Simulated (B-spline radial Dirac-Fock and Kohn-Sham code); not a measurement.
# The L3-M45M45 Auger spectrum of Fm⁴⁺

System: fermium as Fm⁴⁺, configuration [Rn] 5f10.

These are calculated numbers from an atomic code on a B-spline grid; the model is Dirac-Fock (average of configuration) total-energy differences with a finite nucleus, the Breit interaction including its frequency dependence, and self-energy and vacuum-polarisation corrections. The two-hole levels come from diagonalising the Coulomb interaction among the jj configurations; intensities are independent-particle Coulomb rates. Kinetic energies are from the vacuum level. Correlation and solid-state effects are left out. Open outer shells are spectators and are not coupled to the holes.

```tsv
kinetic energy (eV)	J	leading jj holes (weight)	leading LS term (weight)
11153.7	0	M4M4 (1.00)	³P0 (0.56)
11187.3	2	M4M4 (1.00)	³F2 (0.65)
11436.0	4	M4M5 (1.00)	¹G4 (0.83)
11437.1	1	M4M5 (1.00)	³P1 (1.00)
11443.5	2	M4M5 (1.00)	³P2 (0.51)
11457.3	3	M4M5 (1.00)	³F3 (1.00)
11674.4	0	M5M5 (1.00)	¹S0 (0.56)
11703.3	2	M5M5 (1.00)	¹D2 (0.48)
11715.3	4	M5M5 (1.00)	³F4 (0.83)
```

The intensity is shared as follows: 11436.0 eV 47.2 %, 11715.3 eV 25.9 %, 11457.3 eV 8.1 %, 11703.3 eV 7.7 %, 11443.5 eV 6.1 %, 11187.3 eV 2.7 %, 11674.4 eV 1.4 %, 11153.7 eV 0.5 %, 11437.1 eV 0.4 %.

The strongest line, by its leading LS label ¹G4, lies at 11436.0 eV. The mean weight of the leading component is 1.00 in jj and 0.71 in LS coupling, so jj labels describe these levels better.

Run: 110 s of CPU time on 1 thread of Neoverse-N1 (shared host), peak memory 0.66 GiB.
